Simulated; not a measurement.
The numbers below are computed, except where a source is named.
Ionisation of the fermium ion Fm3+, [Rn] 5f11, to Fm4+, [Rn] 5f10, under several functionals. Scalar-relativistic Kohn-Sham, spin-unpolarised, spherical densities, point nucleus; a radial shooting solver on a logarithmic mesh with Libxc functionals.

functional         E(Fm3+) (hartree)  Exc (hartree)  IE (eV)  -e(HOMO) (eV)  <r> HOMO (bohr)  IE error (eV)
PW91                     -34734.4953      -552.4846   43.199         34.918            1.061         +3.899
SOGGA                    -34723.0805      -541.1896   43.051         34.768            1.061         +3.751
Wu-Cohen GGA             -34729.9138      -547.9340   43.150         34.868            1.061         +3.850
AM05                     -34716.1623      -534.4162   43.166         34.878            1.060         +3.866
exchange-only PBE        -34725.6376      -543.5769   41.687         33.458            1.064         +2.387
revPBE                   -34732.6300      -550.6541   43.063         34.777            1.060         +3.763
OLYP                     -34742.7848      -561.1676   43.485         35.149            1.056         +4.185

NIST Atomic Spectra Database: 39.3 eV (semi-empirical). Closest: exchange-only PBE. The Delta-SCF values span 1.80 eV, the total energies 26.62 hartree. The highest occupied level is 5f. Spin polarisation and multiplet splitting are left out, so open shells lie too high by an amount that depends on their filling. Spin-orbit splitting is averaged out at the scalar-relativistic level.

Beside tabulated values, note that spin-unpolarised runs miss the spin-polarisation part of the exchange energy of open shells, and scalar-relativistic runs lack spin-orbit coupling.

Time and hardware: 14 timed runs behind this needed 0.16 to 0.19 s of wall time each (median 0.17 s), on one thread (processor not recorded).
